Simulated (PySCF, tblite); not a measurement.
Species: C6H13OPS.
Geometry (GFN2-xTB, Å), atoms numbered from 1 in this order:
```
atom  x, y, z in Å
C1     3.534    0.733    0.520
S2     2.825   -0.934    0.529
C3     1.506   -0.687   -0.700
P4     0.187    0.477   -0.078
C5    -0.651   -0.659    1.133
C6    -2.096   -0.194    1.322
O7    -2.873   -0.305    0.154
C8    -2.450    0.542   -0.884
C9    -1.065    0.181   -1.424
H10    4.322    0.746    1.265
H11    3.944    0.945   -0.463
H12    2.758    1.451    0.776
H13    1.096   -1.678   -0.907
H14    1.957   -0.283   -1.609
H15   -0.125   -0.623    2.089
H16   -0.636   -1.688    0.760
H17   -2.103    0.849    1.679
H18   -2.601   -0.820    2.063
H19   -2.448    1.589   -0.539
H20   -3.203    0.434   -1.669
H21   -0.833    0.810   -2.286
H22   -1.053   -0.868   -1.732
```

Computed with PBE0/pcSseg-1 in PySCF (dipole) on a GFN2-xTB geometry, gas phase.

Take the most abundant isotopes and a rigid rotor. The values belong to one conformer with, in the numbering `[CH3:1][S:2][CH2:3][P:4]1[CH2:5][CH2:6][O:7][CH2:8][CH2:9]1`, C1–S2–C3–P4 -67°, S2–C3–P4–C5 -74°, C3–P4–C5–C6 -155°, P4–C5–C6–O7 65°, C5–C6–O7–C8 -65°, C6–O7–C8–C9 66°.

(1) What are A, B and C (MHz)?

(2) What kind of rotor is it?

(3) Is it planar, by Δ = Ic − Ia − Ib?

(4) Where do the levels up to J = 4 lie, in cm⁻¹?

(5) Which lines would a microwave search look for?

Results:

(1) Ia = 180.28, Ib = 842.44, Ic = 907.89 u·Å²; 505379 MHz·u·Å²/I gives A = 2803, B = 599.9, C = 556.7 MHz.

(2) A near-prolate asymmetric top; Ray's κ = -0.961.

(3) Not planar: Δ = Ic − Ia − Ib = -114.82 u·Å². For a rigid frame Δ = −2 Σ m c², so Σ m c² = 57.41 u·Å² lies off the ab plane: 17.26 from hydrogen and 40.15 from heavier atoms. The atom farthest from that plane is 1.80 Å away.

(4) Above 0(0,0):
J = 1: 1(0,1) 0.0386, 1(1,1) 0.1121, 1(1,0) 0.1135
J = 2: 2(0,2) 0.1157, 2(1,2) 0.1878, 2(1,1) 0.1921, 2(2,1) 0.4126, 2(2,0) 0.4126
J = 3: 3(0,3) 0.2314, 3(1,3) 0.3014, 3(1,2) 0.3100, 3(2,2) 0.5284, 3(2,1) 0.5285, 3(3,1) 0.8995, 3(3,0) 0.8995
J = 4: 4(0,4) 0.3855, 4(1,4) 0.4527, 4(1,3) 0.4672, 4(2,3) 0.6827, 4(2,2) 0.6830, 4(3,2) 1.0538, 4(3,1) 1.0538, 4(4,1) 1.5733, 4(4,0) 1.5733

(5) The dipole components are |μa| = 0.19 D, |μb| = 1.28 D, |μc| = 0.56 D. Intensities carry the squares of the components, which stand as 0.02 : 1.00 : 0.19 (a : b : c). Some lines, for components of 0.1 D or more:

```
type  branch         J(Ka,Kc)   MHz  lower level (cm⁻¹)
   a       R  1(0,1) ← 0(0,0)  1157               0.000
   b       Q  1(1,0) ← 1(0,1)  2247               0.039
   b       Q  2(1,1) ← 2(0,2)  2291               0.116
   a       R  2(1,1) ← 1(1,0)  2356               0.114
   b       R  1(1,1) ← 0(0,0)  3360               0.000
   c       R  1(1,0) ← 0(0,0)  3403               0.000
   c       R  2(1,1) ← 1(0,1)  4603               0.039
   c       Q  2(2,1) ← 2(1,1)  6610               0.192
   b       Q  2(2,0) ← 2(1,1)  6611               0.192
   b       R  2(2,1) ← 1(1,0)  8967               0.114
   c       R  2(2,0) ← 1(1,0)  8967               0.114
```

Its GFN2-xTB frequencies are all real (lowest 29 cm⁻¹). Constants of a rigid frame at the computed geometry: no zero-point averaging, no centrifugal distortion. A rigid rotor knows nothing of internal rotation, which can split or shift real lines.

Hardware: one thread of an Arm Neoverse N1 (shared host). Cost: 1.7 min (with the writing of density and orbital grids), 1.1 GiB resident at most. This is the PBE0/pcSseg-1 job that gave the dipole, with the shieldings it also computed.
